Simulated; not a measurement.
`C[SiH](C)CCl` + HI → `C[SiH](C)I` + `CCl`  (ligand exchange at the Si–C bond)

Isolated molecules relaxed with PBE0-D4/def2-TZVP; ΔE leaves out vibrations. CCSD(T)/CBS adds triple-zeta CCSD(T) − MP2 to the extrapolated MP2 energy (def2 sets, frozen cores). This one scheme is used for every species. DFT in def2-TZVPP. B3LYP here is the variant with VWN-RPA as its local correlation; programs differ in this. def2 core potentials past Kr. For I outer-core shells are correlated without core-valence functions, which leaves a few kJ/mol of doubt a bond. Each species was taken in one conformer, which may not be the lowest.

**Question.** Is it downhill or uphill in electronic energy at CCSD(T)/CBS, and by how much? (Best estimate.)

**Answer.** Computed: Downhill: ΔE = -102.7 kJ/mol.

**Question.** What do these levels give: PBE-D4, r2SCAN-D4, PBE0-D4, B3LYP-D4, ωB97X-V, ωB97M-V, r2SCAN, PBE0, B3LYP, HF/def2-TZVPP, CCSD/def2-TZVPP, HF/CBS(def2)? (Estimate.)

**Answer.** The calculation gave: PBE-D4 -97.8, r2SCAN-D4 -100.3, PBE0-D4 -101.6, B3LYP-D4 -97.0, ωB97X-V -97.8, ωB97M-V -96.9, r2SCAN -101.5, PBE0 -103.9, B3LYP -100.5, HF/def2-TZVPP -110.7, CCSD/def2-TZVPP -95.6, HF/CBS(def2) -111.2 kJ/mol.

Largest T1 diagnostic among the species: 0.009.

The D4 term adds +3.5 kJ/mol with B3LYP and +2.2 kJ/mol with PBE0; it sums over pairs of atoms, weighted by their polarisabilities, and B3LYP, whose exchange is more repulsive, gets the larger term. In def2-TZVPP, CCSD(T) changes the Hartree–Fock value by +16.1 kJ/mol (the triples alone add +1.0 kJ/mol) and MP2 changes it by +6.4 kJ/mol. From PBE to PBE0 (25 % exact exchange), in def2-TZVPP and without D4, ΔE moves by −3.5 kJ/mol.

Wall times of runs on species here (2 to 14 atoms): PBE-D4/def2-TZVPP single point (4 runs), 0.4 to 3.4 s each; r2SCAN-D4/def2-TZVPP single point (4 runs), 0.8 to 6 s each; wB97M-V/def2-TZVPP single point (4 runs), 1.2 to 13 s each; CCSD(T)/def2-TZVPP single point (4 runs), 0.8 s to 6 min each. They ran on 2 to 4 threads of Arm Neoverse V2 or Intel Xeon at 2.6 GHz (where recorded). Some hosts were shared, so the times are rough. The program was a development build.
